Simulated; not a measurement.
All-electron atom: the technetium ion Tc3+ in [Kr] 4d3.5 5p0.5 (fractional occupations, a model configuration). Calculated with a radial shooting solver on a logarithmic mesh with Libxc functionals: Dirac Kohn-Sham, OLYP, spin-unpolarised, spherical densities, finite nucleus; open shells fill j = l - 1/2 first; Fermi nuclear charge, rms radius 4.4112 fm.

Normalised radial functions P(r) = r R(r) (large component), r in bohr:

```
   r/bohr * 5p3/2 (the largest magnitude, 0.664, reaches the edge; | marks zero)
 0.003653                             *
 0.004873                             *
 0.006499                             *
 0.008668                             *
  0.01156                             |*
  0.01542                             |*
   0.0204                             | *
  0.02721                             | *
  0.03629                             |  *
  0.04841                             |   *
  0.06456                             |    *
  0.08611                             |    *
   0.1139                             |   *
    0.152                             *
   0.2027                         *   |
   0.2703                     *       |
   0.3605                      *      |
   0.4809                            *|
   0.6414                             |        *
   0.8486                             |             *
    1.132                             |        *
     1.51                         *   |
    2.013         *                   |
    2.685  *                          |
    3.582      *                      |
    4.739                 *           |
    6.321                         *   |
     8.43                            *|
```

5p3/2 (empty): eigenvalue -21.981 eV, 3 radial nodes at r = 0.156, 0.493, 1.39 bohr, <r> = 3.07 bohr, 90 % of the charge inside 4.42 bohr.

Run time: the run behind this took 0.11 s on one thread (processor not recorded).
